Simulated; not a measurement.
C₂H₁₀Al₂O₂, singlet, geometry from GFN2-xTB (such geometries of metal compounds can be far from the true shape). Base run: the program with PBE/STO-3G.

The input:
Input:
```yaml
crystal:
  periodic: [false, false, false]
  atoms:
    - {symbol: Al, position_ang: [1.35190151, -0.25392784, -0.03063847]}
    - {symbol: Al, position_ang: [-1.35190151, 0.25392784, 0.03063847]}
    - {symbol: O, position_ang: [0.22572182, 1.19536812, 0.05275813]}
    - {symbol: C, position_ang: [0.48928968, 2.57965935, 0.20967542]}
    - {symbol: H, position_ang: [1.43332411, 2.71371721, 0.74141478]}
    - {symbol: H, position_ang: [0.55802806, 3.06333856, -0.76596406]}
    - {symbol: H, position_ang: [-0.31761012, 3.04259541, 0.78109662]}
    - {symbol: H, position_ang: [2.08651786, -0.40790565, 1.31800846]}
    - {symbol: H, position_ang: [2.03257327, -0.36578378, -1.41136041]}
    - {symbol: O, position_ang: [-0.22572182, -1.19536812, -0.05275813]}
    - {symbol: C, position_ang: [-0.48928968, -2.57965935, -0.20967542]}
    - {symbol: H, position_ang: [-1.43332411, -2.71371721, -0.74141478]}
    - {symbol: H, position_ang: [0.31761012, -3.04259541, -0.78109662]}
    - {symbol: H, position_ang: [-0.55802806, -3.06333856, 0.76596406]}
    - {symbol: H, position_ang: [-2.03257327, 0.36578378, 1.41136041]}
    - {symbol: H, position_ang: [-2.08651786, 0.40790565, -1.31800846]}
basis:
  gaussian:
    orbitals: STO-3G
hamiltonian:
  xc: pbe
```

Each row names what was changed in the base input (with any setting that the change needs).

```csv
change,ΔE vs base (kcal/mol)
base,0.000
lower_state_search = off,0.000
"point_charge = charge:-1.0 position_ang:3.0793, 4.4557, -3.031",-2.53
fitting.mean_field = cc-pVTZ-JKFIT,[?]
forces = on,0.000
lower_state_search = full,0.000
"final_grid = 4, 8, 17",-0.81
"final_grid = 14, 28, 59",0.001
fitting.mean_field = def2-universal-JKFIT,[?]
"final_grid = 6, 12, 29",0.007
"point_charge = charge:0.5 position_ang:-1.3886, 1.6185, -5.8287",-0.91
```

Problem. Some entries are withheld; supply them.

Solution. 
- fitting.mean_field = cc-pVTZ-JKFIT, ΔE vs base (kcal/mol): -0.311
- fitting.mean_field = def2-universal-JKFIT, ΔE vs base (kcal/mol): -1.84
